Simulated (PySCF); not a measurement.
## Gas-phase XPS of Ga(AsH3)Et3, computed

Ga(AsH3)Et3, C6H18AsGa.
Cartesian coordinates in Å at the PBE0-D3(BJ)/def2-SVP level; atoms count from 1:
```xyz
26
C6H18AsGa angstrom
Ga     0.0174    0.0144   -0.5678
As    -0.0443   -0.0471    2.1859
H     -1.0796    0.7390    2.9641
H      1.1437    0.4064    3.0099
H     -0.2546   -1.3528    2.9245
C      2.0075   -0.0414   -0.7369
C      2.6733   -1.2853   -0.1595
H      2.4378    0.8729   -0.2925
H      2.2286    0.0336   -1.8180
H      3.7675   -1.2954   -0.3055
H      2.5027   -1.3779    0.9280
H      2.2797   -2.2087   -0.6146
C     -0.9236    1.7668   -0.7582
C     -0.2039    2.9559   -0.1314
H     -1.9471    1.6752   -0.3550
H     -1.0560    1.9377   -1.8427
H     -0.7408    3.9098   -0.2749
H     -0.0746    2.8322    0.9588
H      0.8070    3.0887   -0.5498
C     -1.0256   -1.6681   -0.8358
C     -2.4424   -1.6479   -0.2724
H     -0.4584   -2.5245   -0.4316
H     -1.0616   -1.8378   -1.9281
H     -2.9997   -2.5792   -0.4743
H     -2.4495   -1.5110    0.8237
H     -3.0375   -0.8202   -0.6915
```

Computed, not measured: PySCF, delta-SCF UKS SCAN, pcX-2 on the ionised atom, pcseg-1 elsewhere, spin-free X2C. Vertical ΔSCF values, vacuum level as zero.

Question: List the computed XPS lines with their assignment.

Answer: 
```csv
atom(s),bonded to,level,binding energy (eV),above the level's lowest (eV),count
C7/C14/C21,C and 3 H,C 1s,290.11,+1.06,3
C6/C13/C20,"C, 2 H and Ga",C 1s,289.05,0.00,3
```

The listed C 1s values span 1.06 eV, from C6/C13/C20 (bonded to C, 2 H and Ga) to C7/C14/C21 (bonded to C and 3 H).

Question: Which photon wavelength matches the C 1s of C6/C13/C20 threshold?

Answer: λ = hc/E = 12398.42 eV Å / 289.05 eV = 42.894 Å.

The first atom of each set that the bonding makes equivalent was ionised and stands for the set. No level of arsenic or gallium is listed. Isolated species at its PBE0-D3(BJ)/def2-SVP geometry (one conformer only).

Cost: the PySCF run behind this (26 atoms in its input) needed 70 s (wall time) on 2 threads of Intel Xeon Platinum 8175M, with a peak memory of 1.2 GiB. The host was shared, so the time is rough.
